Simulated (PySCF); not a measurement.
A PySCF script (with the pyscf-properties extension) for the NMR shieldings of `C[SiH](C)CCCBr`, C₅H₁₃BrSi, on a GFN2-xTB geometry:

```python
import basis_set_exchange as bse
import numpy as np
from pyscf import gto, dft
from pyscf.prop import nmr

atoms = """
C    -1.890030    1.293908   -0.789761
Si   -1.400929    0.074976    0.585284
C    -1.740333   -1.706712    0.014330
C     0.460751    0.276524    0.992099
C     1.379345    0.005175   -0.195165
C     2.830750    0.185437    0.207136
Br    4.037883   -0.155464   -1.295549
H    -1.372194    1.078648   -1.720418
H    -1.660522    2.319290   -0.515857
H    -2.955112    1.241616   -0.993281
H    -2.150250    0.368893    1.819742
H    -1.424508   -2.431550    0.758705
H    -1.220661   -1.937401   -0.911645
H    -2.800100   -1.861621   -0.163087
H     0.728340   -0.397279    1.807990
H     0.644508    1.288368    1.357780
H     1.142881    0.689526   -1.012736
H     1.229350   -1.014215   -0.556754
H     3.034508    1.205485    0.531585
H     3.121176   -0.512924    0.991722
"""
names = dict.fromkeys(["C", "Si", "Br", "H"], "pcSseg-1")
basis = {el: gto.basis.parse(bse.get_basis(n, elements=[el], fmt="nwchem")) for el, n in names.items()}
mol = gto.M(atom=atoms, basis=basis, charge=0, verbose=0)
mf = dft.RKS(mol, xc="PBE0")
mf.grids.level = 2
mf.grids.alignment = dft.numint.BLKSIZE   # the property module wants whole blocks of grid points
mf.conv_tol = 1e-9
mf.kernel()

calc = nmr.RKS(mf)   # GIAO
C = mf.mo_coeff
Co = C[:, mf.mo_occ > 0]
resp = mf.gen_response(singlet=True, hermi=2)
def vind(x):   # induced exchange potential for any number of trial vectors
    d = np.einsum("pi,xij,qj->xpq", C, 2 * x.reshape(-1, C.shape[1], Co.shape[1]), Co, optimize=True)
    return np.einsum("xpq,pi,qj->xij", resp(d - d.transpose(0, 2, 1)), C, Co, optimize=True).ravel()
mo1, _ = nmr.rhf.solve_mo1(calc, with_cphf=vind)
sigma = calc.kernel(mo1)
for i, s in enumerate(sigma):   # ppm
    w = np.linalg.eigvalsh((s + s.T) / 2)
    print("%2d %-2s iso %8.1f  s11 %8.1f  s22 %8.1f  s33 %8.1f" % (i, mol.atom_pure_symbol(i), w.mean(), *w))
```

Q: What does it print?

A: 
```
 0 C  iso    192.0  s11    185.8  s22    191.3  s33    199.1
 1 Si iso    367.7  s11    336.3  s22    379.5  s33    387.3
 2 C  iso    192.0  s11    185.7  s22    191.2  s33    199.1
 3 C  iso    169.6  s11    161.6  s22    166.2  s33    181.1
 4 C  iso    153.7  s11    132.5  s22    151.5  s33    177.1
 5 C  iso    138.9  s11    103.4  s22    141.4  s33    171.8
 6 Br iso   2308.3  s11   1805.0  s22   2085.3  s33   3034.6
 7 H  iso     31.5  s11     27.0  s22     30.5  s33     37.0
 8 H  iso     31.7  s11     26.9  s22     29.0  s33     39.2
 9 H  iso     31.6  s11     26.7  s22     28.5  s33     39.6
10 H  iso     27.2  s11     24.2  s22     24.7  s33     32.8
11 H  iso     31.7  s11     26.9  s22     29.0  s33     39.2
12 H  iso     31.5  s11     26.9  s22     30.5  s33     37.0
13 H  iso     31.6  s11     26.7  s22     28.5  s33     39.6
14 H  iso     31.2  s11     26.5  s22     30.6  s33     36.5
15 H  iso     31.2  s11     26.5  s22     30.6  s33     36.5
16 H  iso     30.1  s11     23.4  s22     32.3  s33     34.4
17 H  iso     30.1  s11     23.4  s22     32.3  s33     34.4
18 H  iso     28.4  s11     21.2  s22     29.5  s33     34.4
19 H  iso     28.4  s11     21.2  s22     29.5  s33     34.4
```

These numbers come from an equivalent density-fitted implementation of the same equations, which agrees with the script to about 0.01 ppm for H and up to a few tenths of a ppm for heavy atoms, so last digits may differ.

Relativistic effects, spin–orbit coupling among them, are left out; they matter for Br and for the light atoms bonded to it.

Size and cost of the density-fitted run: 215 basis functions, 46 s wall time on 1 thread of an Arm Neoverse V2, shared host; peak memory 1.1 GiB.
